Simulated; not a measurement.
Pa, configuration [Rn] 5f2 6d1 7s2.

All-electron calculation, Dirac Kohn-Sham, Wu-Cohen GGA, spin-unpolarised, spherical densities, point nucleus; open shells fill j = l - 1/2 first. Program: a radial shooting solver on a logarithmic mesh with Libxc functionals.

Energy parts (hartree):
part                       energy
total                 -27300.4286
kinetic                33306.4696
electron-nucleus      -70345.5082
Hartree                10206.1285
exchange-correlation    -467.5185

Orbitals (lengths in bohr, moments of r in powers of bohr):
orbital  occ.  eigenvalue (hartree)      <r^2>
1s1/2       2             -4144.762  0.0002696
2s1/2       2             -770.7906   0.003981
2p1/2       2             -742.8744   0.002751
2p3/2       4             -609.5539   0.003918
3s1/2       2             -193.7788    0.02575
3p1/2       2             -181.1217    0.02317
3p3/2       4             -150.4937    0.02932
3d3/2       4             -130.4145    0.02203
3d5/2       6             -124.1682    0.02367
4s1/2       2             -48.97240     0.1198
4p1/2       2             -43.29559     0.1198
4p3/2       4             -35.35503     0.1477
4d3/2       4             -26.30327     0.1477
4d5/2       6             -24.83966     0.1566
4f5/2       6             -12.95473     0.1519
4f7/2       8             -12.57750     0.1564
5s1/2       2             -10.76195     0.5209
5p1/2       2              -8.58183     0.5687
5p3/2       4              -6.73216     0.7024
5d3/2       4              -3.55104     0.9037
5d5/2       6              -3.27876     0.9627
6s1/2       2              -1.66074      2.558
6p1/2       2              -1.03926      3.247
6p3/2       4              -0.73995      4.249
7s1/2       2              -0.15219      19.18
6d3/2       1              -0.09447      12.50
5f5/2       2              -0.08705      3.343
6d5/2       0              -0.07781      14.27
5f7/2       0              -0.06178      3.715
7p1/2       0              -0.05625      34.05
7p3/2       0              -0.03536      47.61

The highest occupied level is 5f5/2 at -2.369 eV. Summed over all electrons, <r^2> = 105.8 bohr^2, which gives a Langevin (diamagnetic) susceptibility term of -83.8 x 10^-6 cm^3/mol.

Timing: the calculation behind this took 0.24 s of wall time on one thread (processor not recorded).
